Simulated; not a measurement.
A set of 12 reactions (substitution), with CCSD(T)/CBS values in kJ/mol:

```tsv
reaction	ΔE
`FCC(F)I` + CH₃OH → `COCF` + `FCI`	15.1
`C=C=COC` + H–F → `C=C=CF` + CH₃OH	40.8
`C=CB1C[SiH2]1` + `O[Si](O)(O)O` → `C=CO[Si](O)(O)O` + `B1C[SiH2]1`	94.1
`O=CO[SiH2]CO` + `O[SiH2]F` → `O=CO[SiH2]F` + `OC[SiH2]O`	15.1
`CCB(O)OC` + `BN` → `BNCC` + `COBO`	58.7
`CCOC(=O)C(C)CC` + `[OH][Ti]([F])([F])[F]` → `CC[O][Ti]([F])([F])[F]` + `CCOC(=O)CC`	25.4
`N/C=C/C=O` + `OB(O)O` → `O[B-]1(O)OC=CC=[O+]1` + NH₃	33.5
`BC(O)[SiH2]C` + `C[NH][SnH2][OH]` → `C[N](C)[SnH2][OH]` + `BC(O)[SiH3]`	74.2
`CN(C)BN` + H–F → `CF` + `CNBN`	34.2
`C=CBBr` + HI → `C=CI` + `BBr`	72.8
`CC1=C(N)S1` + `BSC(O)O` → `BSC(O)OC` + `NC1=CS1`	64.2
`C[NH][Al]([CH3])[Cl]` + `N=CO` → `COC=N` + `[CH3][Al]([NH2])[Cl]`	-1.1
```

Computed with an electronic-structure code on PBE0-D4/def2-TZVP structures; ΔE is electronic, products minus reactants. CBS: MP2 limit from def2 TZ/QZ plus the TZ coupled-cluster correction, frozen cores. This one scheme is used for every species. Functionals use def2-TZVPP. B3LYP here is the variant with VWN-RPA as its local correlation; programs differ in this. Elements past krypton have def2 core potentials. For Br, I, Sn, Ti outer-core shells are correlated without core-valence functions, which leaves a few kJ/mol of doubt a bond. Scalar relativity is left out up to krypton. Each species was taken in one conformer, which may not be the lowest.

(1) Give the mean, mean absolute and largest difference (level minus CCSD(T)/CBS, kJ/mol) for: PBE-D4, PBE0-D4, B3LYP-D4, ωB97M-V, B2PLYP, r2SCAN, PBE0, B3LYP, HF/def2-TZVPP, MP2/def2-TZVPP, SCS-MP2/def2-TZVPP, MP2/def2-QZVPP, SCS-MP2/def2-QZVPP, CCSD/CBS(def2). (An estimate is asked.)

The largest T1 diagnostic in the set is 0.023, for `[OH][Ti]([F])([F])[F]` (customary mark 0.02).

CCSD(T)/CBS is a level of theory with its own doubt, and the functionals carry their triple-zeta basis error, so these figures describe this set and don't rank the functionals.

Results:

(1) Computed: 
```json
{"level": "PBE-D4", "mean": "-2.6", "mean absolute": "4.4", "largest": "-7.7"}
{"level": "PBE0-D4", "mean": "-0.7", "mean absolute": "3.3", "largest": "7.1"}
{"level": "B3LYP-D4", "mean": "-3.8", "mean absolute": "5.6", "largest": "-13.1"}
{"level": "ωB97M-V", "mean": "-2.1", "mean absolute": "4.2", "largest": "-10.2"}
{"level": "B2PLYP", "mean": "-3.0", "mean absolute": "5.3", "largest": "-13.5"}
{"level": "r2SCAN", "mean": "-2.9", "mean absolute": "4.8", "largest": "-13.0"}
{"level": "PBE0", "mean": "-1.6", "mean absolute": "5.4", "largest": "-11.9"}
{"level": "B3LYP", "mean": "-5.1", "mean absolute": "9.2", "largest": "-23.3"}
{"level": "HF/def2-TZVPP", "mean": "-5.1", "mean absolute": "12.1", "largest": "-32.3"}
{"level": "MP2/def2-TZVPP", "mean": "2.6", "mean absolute": "2.8", "largest": "8.2"}
{"level": "SCS-MP2/def2-TZVPP", "mean": "-0.6", "mean absolute": "1.9", "largest": "6.3"}
{"level": "MP2/def2-QZVPP", "mean": "3.4", "mean absolute": "3.7", "largest": "9.1"}
{"level": "SCS-MP2/def2-QZVPP", "mean": "0.3", "mean absolute": "2.1", "largest": "9.8"}
{"level": "CCSD/CBS(def2)", "mean": "0.3", "mean absolute": "1.6", "largest": "7.2"}
```

Wall times of runs on species here (2 to 23 atoms): PBE-D4/def2-TZVPP single point (46 runs), 0.2 to 13 s each on 2 to 5 threads, plus one NVIDIA H100 GPU for 8 of the runs; B3LYP-D4/def2-TZVPP single point (46 runs), 0.25 s to 2.3 min each on 2 to 5 threads, plus one NVIDIA H100 GPU for 8 of the runs; wB97M-V/def2-TZVPP single point (46 runs), 0.55 to 22 s each on 2 to 5 threads, plus one NVIDIA H100 GPU for 8 of the runs; MP2/def2-QZVPP single point (36 runs), 3.3 to 39 s each on 2 to 5 threads, plus one NVIDIA H100 GPU for 8 of the runs; PBE0-D4/def2-TZVP relaxation (46 runs), 0.76 to 69 s each on 2 to 5 threads, plus one NVIDIA H100 GPU for 8 of the runs; PBE0-D4/def2-TZVP vibrational analysis (31 runs), 1.2 s to 4.1 min each on 2 to 4 threads, plus one NVIDIA H100 GPU for one of the runs. They ran on various AMD EPYC, Arm Neoverse and Intel Xeon processors (where recorded). Some hosts and some GPUs were shared, so the times are rough. The program was a development build.
